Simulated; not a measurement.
`C[Si](C)(N)Cl` + HCl → `C[Si](N)(Cl)Cl` + CH₄  (ligand exchange at the Si–C bond)

Isolated molecules relaxed with PBE0-D4/def2-TZVP; ΔE leaves out vibrations. CBS: MP2 limit from def2 TZ/QZ plus the TZ coupled-cluster correction, frozen cores. This one scheme is used for every species. Functionals use def2-TZVPP. B3LYP here is the variant with VWN-RPA as its local correlation; programs differ in this. HSE06 is defined as in plane-wave codes. Each species was taken in one conformer, which may not be the lowest.

| level | ΔE (kJ/mol) | difference from CCSD(T)/CBS |
| --- | --- | --- |
| r2SCAN-D4 | -107.0 | -4.3 |
| B97M-V | -109.6 | -6.9 |
| r2SCANh-D4 | -107.0 | -4.3 |
| CAM-B3LYP-D4 | -103.8 | -1.1 |
| ωB97X-V | -103.7 | -1.0 |
| PBE | -102.3 | 0.4 |
| revPBE | -103.2 | -0.5 |
| BLYP | -104.7 | -2.0 |
| B3LYP | -105.5 | -2.8 |
| r2SCAN0 | -107.3 | -4.6 |
| HSE06 | -103.6 | -0.9 |
| HF/def2-SVP | -110.4 | -7.7 |
| HF/def2-TZVPP | -110.7 | -8.0 |
| SCS-MP2/def2-TZVPP | -104.3 | -1.6 |
| HF/def2-QZVPP | -110.5 | -7.8 |
| HF/CBS(def2) | -110.5 | -7.8 |
| CCSD(T)/CBS | -102.7 | 0 |

Largest T1 diagnostic among the species: 0.009.

In def2-TZVPP, CCSD(T) changes the Hartree–Fock value by +11.4 kJ/mol (the triples alone add +0.1 kJ/mol) and MP2 changes it by +5.6 kJ/mol. Leaving LDA and LC-ωPBE aside and taking each functional with its dispersion term where it has one, the values, not all of them listed here, spread over 7.7 kJ/mol, from B97M-V to revPBE-D4. LDA lies +4.3 kJ/mol from PBE without D4.

CCSD(T)/CBS has its own doubt, a few kJ/mol and more with outer-core shells, so smaller differences from it don't rank the levels.

Wall-clock times of runs on species here (2 to 13 atoms): revPBE-D4/def2-TZVPP single point (4 runs), 0.2 to 2.9 s each on 2 to 4 threads; CCSD(T)/def2-QZVPP single point (2 runs), 0.95 to 4.8 s each on 2 threads; wB97X-V/def2-TZVPP single point (4 runs), 0.6 to 11 s each on 2 to 4 threads; CCSD(T)/def2-TZVPP single point (4 runs), 0.25 s to 5.5 min each on 2 to 4 threads. The processor was Arm Neoverse V1 (where recorded). Some hosts were shared, so the times are rough. The program was a development build.
